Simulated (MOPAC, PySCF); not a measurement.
C10H12Si, SMILES `C=CC(=C)c1ccccc1[SiH3]` (C–C–C–C torsion -176°, C–C–C–C torsion -110°), neutral singlet in the gas phase. 

Cartesian coordinates (Å):
```xyz
23

C     -1.5043     0.1842     2.3920
C     -2.0947    -0.1863     1.2452
C     -1.4021    -0.4955    -0.0126
C     -2.0963    -0.7778    -1.1327
C      0.0936    -0.4687    -0.0332
C      0.8119    -1.4777     0.6250
C      2.2077    -1.4862     0.6082
C      2.9014    -0.4743    -0.0597
C      2.1920     0.5411    -0.7042
C      0.7852     0.5647    -0.7046
Si    -0.1235     1.9792    -1.5619
H     -0.4187     0.2800     2.4733
H     -2.0960     0.4074     3.2829
H     -3.1876    -0.2594     1.2052
H     -3.1902    -0.7805    -1.1331
H     -1.5908    -1.0145    -2.0712
H      0.2651    -2.2651     1.1489
H      2.7537    -2.2841     1.1174
H      3.9941    -0.4725    -0.0737
H      2.7445     1.3363    -1.2123
H      0.8831     3.0453    -1.8465
H     -0.7319     1.5663    -2.8601
H     -1.1961     2.5383    -0.6924
```
Charge 0, multiplicity 1.

All levels are single points at this geometry (B3LYP-D3(BJ)/def2-SVP); Pople sets use spherical d functions. Orbital energies aren't observables, and empty levels follow the basis.

BP86/6-31G* in PySCF gives gap (eV) = 3.89.

Estimate the gap (eV) from each of these levels: B3LYP-D3(BJ)/def2-TZVP in PySCF; PBE-D3(BJ)/def2-TZVP in PySCF; B3LYP/3-21G in PySCF; B3LYP/6-311+G** in PySCF; B3LYP/6-31G* in PySCF; B3LYP/LANL2DZ in PySCF; M06-2X/6-31G* in PySCF; SVWN5/6-31G* in PySCF; HF/6-31G* in PySCF; HF/STO-3G in PySCF; AM1 in MOPAC; PM7 in MOPAC.


```tsv
level	gap (eV)
B3LYP-D3(BJ)/def2-TZVP in PySCF	5.28
PBE-D3(BJ)/def2-TZVP in PySCF	3.81
B3LYP/3-21G in PySCF	5.52
B3LYP/6-311+G** in PySCF	5.25
B3LYP/6-31G* in PySCF	5.42
B3LYP/LANL2DZ in PySCF	5.37
M06-2X/6-31G* in PySCF	7.76
SVWN5/6-31G* in PySCF	3.86
HF/6-31G* in PySCF	11.56
HF/STO-3G in PySCF	13.30
AM1 in MOPAC	9.38
PM7 in MOPAC	9.33
```
